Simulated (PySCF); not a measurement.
This PySCF input asks for the NMR shieldings of SMILES C[NH][GeH]([NH]C)[GeH2][SiH3], C₂H₁₄Ge₂N₂Si; the geometry comes from GFN2-xTB.

```python
import basis_set_exchange as bse
import numpy as np
from pyscf import gto, dft
from pyscf.prop import nmr

atoms = """
C    -0.982553   -2.313524    0.772257
N    -1.332059   -0.908535    0.722393
Ge   -1.168393    0.095620   -0.802131
N    -1.586605    1.761142   -0.165492
C    -0.663310    2.419506    0.740445
Ge    1.114520   -0.261206   -1.537325
Si    2.807994   -0.342396    0.086461
H    -0.102263   -2.475822    0.145251
H    -0.731310   -2.602578    1.796289
H    -1.779211   -2.975188    0.413243
H    -2.170598   -0.723855    1.256278
H    -2.298806   -0.124549   -1.831705
H    -1.912947    2.412333   -0.866987
H     0.216229    2.839530    0.234778
H    -1.171725    3.227107    1.271250
H    -0.324200    1.685539    1.469970
H     1.143006   -1.456199   -2.473895
H     1.401367    0.829132   -2.558332
H     2.851794    0.919570    0.829433
H     2.564076   -1.431912    1.033414
H     4.116075   -0.556771   -0.536068
"""
names = dict.fromkeys(["C", "N", "Ge", "Si", "H"], "pcSseg-1")
basis = {el: gto.basis.parse(bse.get_basis(n, elements=[el], fmt="nwchem")) for el, n in names.items()}
mol = gto.M(atom=atoms, basis=basis, charge=0, verbose=0)
mf = dft.RKS(mol, xc="PBE0")
mf.grids.level = 2
mf.grids.alignment = dft.numint.BLKSIZE   # the property module wants whole blocks of grid points
mf.conv_tol = 1e-9
mf.kernel()

calc = nmr.RKS(mf)   # GIAO
C = mf.mo_coeff
Co = C[:, mf.mo_occ > 0]
resp = mf.gen_response(singlet=True, hermi=2)
def vind(x):   # induced exchange potential for any number of trial vectors
    d = np.einsum("pi,xij,qj->xpq", C, 2 * x.reshape(-1, C.shape[1], Co.shape[1]), Co, optimize=True)
    return np.einsum("xpq,pi,qj->xij", resp(d - d.transpose(0, 2, 1)), C, Co, optimize=True).ravel()
mo1, _ = nmr.rhf.solve_mo1(calc, with_cphf=vind)
sigma = calc.kernel(mo1)
for i, s in enumerate(sigma):   # ppm
    print("%2d %-2s %9.2f" % (i, mol.atom_pure_symbol(i), np.trace(s) / 3))
```

Q: What does it print?

A: 
```
 0 C     153.22
 1 N     238.66
 2 Ge   1305.76
 3 N     233.26
 4 C     152.79
 5 Ge   1738.68
 6 Si    454.66
 7 H      29.30
 8 H      28.64
 9 H      28.82
10 H      31.93
11 H      25.84
12 H      31.71
13 H      28.99
14 H      28.89
15 H      28.70
16 H      28.39
17 H      28.58
18 H      28.00
19 H      27.91
20 H      27.88
```

These numbers come from an equivalent density-fitted implementation of the same equations, which agrees with the script to about 0.01 ppm for H and up to a few tenths of a ppm for heavy atoms, so last digits may differ.

Relativistic effects, spin–orbit coupling among them, are left out; they matter for Ge and for the light atoms bonded to it.

Size and cost of the density-fitted run: 244 basis functions, 120 s wall time on 1 thread of an Arm Neoverse N1, shared host; peak memory 1.1 GiB.
